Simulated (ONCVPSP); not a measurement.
## americium (Am), ONCV: configuration errors across variants

```
Element                 : Am (Z = 95)
Generator               : ONCVPSP 4.0.1
Type                    : optimised norm-conserving Vanderbilt (ONCV)
Functional              : PBE
Relativity              : scalar-relativistic
Frozen core             : [Xe] 4f14 5d10 6s2
Valence charge          : 15
Reference configuration : 5f7 6p6 7s2
Partial waves           : 7s: rc 3.15 bohr, ncon 3, nbas 7, qcut 1.7 1/bohr, 1 projector; 6p: rc 2.70 bohr, ncon 4, nbas 7, qcut 5.5 1/bohr, 2 projectors, debl 0.5 Ha; d scattering state at 0.27 Ha: rc 3.15 bohr, ncon 4, nbas 7, qcut 3.5 1/bohr, 3 projectors, debl 3.3 Ha; 5f: rc 1.75 bohr, ncon 4, nbas 9, qcut 8.4 1/bohr, 3 projectors, debl 0.4 Ha
Local potential         : polynomial inside 1.45 bohr (lpopt 5, dvloc0 0 Ha)
Core correction         : Teter function, fcfact 5.75, rcfact 1.65
```

In the p channel the program set the typed energies aside and used -0.840, 0.250 Ha. In the d channel the program set the typed energies aside and used 0.050, 3.350, 6.650 Ha.

All-electron excitation energies from the reference (eV): (1) 5f7 6p6 7s1 6.393; (2) 5f7 6p6 7s0 18.268; (3) 5f7 6p6 6d1 7s1 2.718.

3 further variants failed, have other tests or too few solved ones, and are left out.

A true bound ghost makes a file unfit for plane-wave use even where its test errors are small: the radial tests pick states by their node count and pass the ghost by.

Errors AE − PS in meV (a dash: test not solved or not reliable):

```csv
change,(1),(2),(3),bound ghosts,GHOST(+) flags above zero
base,-10,-49,-5.9,s,"d, f"
s: qcut 1.1; p: qcut 3.6; d: qcut 2.3; f: qcut 5.6,-7.6,-36,+1.5,"s, f","p, f"
s: qcut 1.3; p: qcut 4.3; d: qcut 2.7; f: qcut 6.5,-8.2,-39,-0.9,"s, f","p, d"
p: qcut 5.4; d: qcut 3.4; f: qcut 8.2,-9.8,-48,-5.8,s,"p, d, f"
s: qcut 1.9; p: qcut 6.1; d: qcut 3.9; f: qcut 9.3,-11,-53,-7.8,s,"p, d"
```

Question: Give the same row for: s: qcut 1.5; p: qcut 4.9; d: qcut 3.1; f: qcut 7.4.

Answer: -9.0, -43, -3.7; bound ghosts: s, f; GHOST(+) flags above zero: p, d.

Cost: 6 timed runs behind this took 9.8 to 12 s of wall time each (median 10 s), on one thread (processor not recorded).
